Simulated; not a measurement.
Trend from Ac2+ to Lr2+: ionisation energy by Delta-SCF between NIST ground configurations, and size. Calculated with a radial shooting solver on a logarithmic mesh with Libxc functionals: Dirac Kohn-Sham, PBE, spin-unpolarised, spherical densities, finite nucleus; open shells fill j = l - 1/2 first; Fermi nuclear charge, rms radius of each element as measured or else 0.836 A^(1/3) + 0.57 fm.

| species | configuration | IE (eV) | NIST (eV) | kind | r at 0.001 e/bohr^3 (bohr) |
|---|---|---|---|---|---|
| Ac2+ | [Rn] 7s1 | 17.490 | 17.44 | semi-emp. | 4.54 |
| Th2+ | [Rn] 5f1 6d1 | 17.842 | 18.32 | semi-emp. | 4.13 |
| Pa2+ | [Rn] 5f2 6d1 | 18.199 | 18.6 | semi-emp. | 4.09 |
| U2+ | [Rn] 5f4 | 19.476 | 19.8 | exp. | 3.85 |
| Np2+ | [Rn] 5f5 | 20.634 | 19.7 | semi-emp. | 3.81 |
| Pu2+ | [Rn] 5f6 | 21.721 | 21.1 | semi-emp. | 3.76 |
| Am2+ | [Rn] 5f7 | 21.591 | 21.7 | semi-emp. | 3.72 |
| Cm2+ | [Rn] 5f8 | 22.530 | 20.1 | semi-emp. | 3.68 |
| Bk2+ | [Rn] 5f9 | 23.422 | 21.6 | semi-emp. | 3.64 |
| Cf2+ | [Rn] 5f10 | 24.270 | 22.4 | semi-emp. | 3.60 |
| Es2+ | [Rn] 5f11 | 25.078 | 22.7 | semi-emp. | 3.56 |
| Fm2+ | [Rn] 5f12 | 25.850 | 23.2 | semi-emp. | 3.53 |
| Md2+ | [Rn] 5f13 | 26.587 | 24.3 | semi-emp. | 3.49 |
| No2+ | [Rn] 5f14 | 27.292 | 25.8 | semi-emp. | 3.46 |
| Lr2+ | [Rn] 5f14 7s1 | 21.827 | 21.80 | theory | 4.03 |

Reference values: NIST Atomic Spectra Database (exp. = measured, semi-emp. = semi-empirical, theory = theoretical value adopted there). Spin polarisation and multiplet splitting are left out, so open shells lie too high by an amount that depends on their filling.

Beside tabulated values, note that spin-unpolarised runs miss the spin-polarisation part of the exchange energy of open shells.

Cost: 30 timed runs behind this needed 0.15 to 0.2 s of wall time each (median 0.17 s), on one thread (processor not recorded).
